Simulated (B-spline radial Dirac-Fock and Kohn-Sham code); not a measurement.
# Relative photoemission cross sections at 1000 eV: 4f5/2, 4f7/2, Pb to Hs

Calculated with a B-spline atomic structure program, using the independent-particle Dirac-Slater model, thresholds from Dirac-Fock. Cross sections are relative to C 1s, computed as 43.31 kb at this energy; β is from the dipole term. Free atoms in their tabulated ground configurations, whose changes along a row show as steps; without correlation, outer binding energies come out low.

| Z | element | σ 4f5/2 | σ 4f7/2 | β 4f7/2 | binding 4f7/2 (eV) |
| --- | --- | --- | --- | --- | --- |
| 82 | Pb | 9.37 | 12.0 | 0.91 | 143.4 |
| 86 | Rn | 12.5 | 16.1 | 0.85 | 229.6 |
| 88 | Ra | 14.2 | 18.4 | 0.81 | 286.9 |
| 89 | Ac | 15.1 | 19.5 | 0.79 | 315.3 |
| 90 | Th | 16.0 | 20.7 | 0.76 | 344.2 |
| 91 | Pa | 16.9 | 21.9 | 0.74 | 362.6 |
| 92 | U | 17.8 | 23.1 | 0.71 | 386.3 |
| 93 | Np | 18.7 | 24.3 | 0.69 | 410.1 |
| 94 | Pu | 19.7 | 25.6 | 0.66 | 428.7 |
| 95 | Am | 20.6 | 26.8 | 0.63 | 452.8 |
| 96 | Cm | 21.5 | 28.1 | 0.60 | 483.0 |
| 97 | Bk | 22.5 | 29.3 | 0.57 | 501.7 |
| 98 | Cf | 23.4 | 30.6 | 0.54 | 526.6 |
| 102 | No | 27.4 | 36.0 | 0.42 | 629.2 |
| 103 | Lr | 28.5 | 37.4 | 0.39 | 666.1 |
| 104 | Rf | 29.7 | 39.0 | 0.38 | 697.4 |
| 105 | Db | 31.0 | 40.8 | 0.38 | 732.4 |
| 106 | Sg | 32.6 | 42.7 | 0.40 | 768.3 |
| 107 | Bh | 34.3 | 45.2 | 0.46 | 804.8 |
| 108 | Hs | 35.8 | 48.0 | 0.58 | 842.0 |
